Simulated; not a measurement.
Rb I, configuration [Kr] 5s1.

Method: scalar-relativistic Kohn-Sham, PBEsol, spin-polarised, spherical densities, finite nucleus; open shells are filled with parallel spins first (spin-orbit coupling, left out, can overturn this in heavy ions); Fermi nuclear charge, rms radius 4.2036 fm; computed with a radial shooting solver on a logarithmic mesh with Libxc functionals.

Energy parts (Ry):
total: -5958.64365
kinetic: 6101.96859
electron-nucleus: -14364.47372
Hartree: 2501.44034
exchange-correlation: -197.57887

Orbitals (lengths in bohr, moments of r in powers of bohr; r(max) is where P^2 peaks):
| orbital | occ. | eigenvalue (Ry) | r(max) |
|---|---|---|---|
| 1s up | 1 | -1104.147 | 0.02630 |
| 1s down | 1 | -1104.146 | 0.02630 |
| 2s up | 1 | -147.4965 | 0.1496 |
| 2s down | 1 | -147.4962 | 0.1496 |
| 2p up | 3 | -130.7871 | 0.1196 |
| 2p down | 3 | -130.7868 | 0.1196 |
| 3s up | 1 | -21.86326 | 0.4512 |
| 3s down | 1 | -21.86268 | 0.4512 |
| 3p up | 3 | -16.50558 | 0.4466 |
| 3p down | 3 | -16.50495 | 0.4466 |
| 3d up | 5 | -7.63702 | 0.3928 |
| 3d down | 5 | -7.63630 | 0.3928 |
| 4s up | 1 | -2.34006 | 1.260 |
| 4s down | 1 | -2.33710 | 1.260 |
| 4p up | 3 | -1.17097 | 1.428 |
| 4p down | 3 | -1.16509 | 1.427 |
| 5s up | 1 | -0.18011 | 4.385 |

The highest occupied level is 5s up at -2.451 eV. The spin density at the nucleus is 3.338 e/bohr^3 (1s 0.021, 2s 0.005, 3s -0.006, 4s -0.074, 5s 3.393).

Time and hardware: the run behind this took 0.24 s on one thread (processor not recorded).
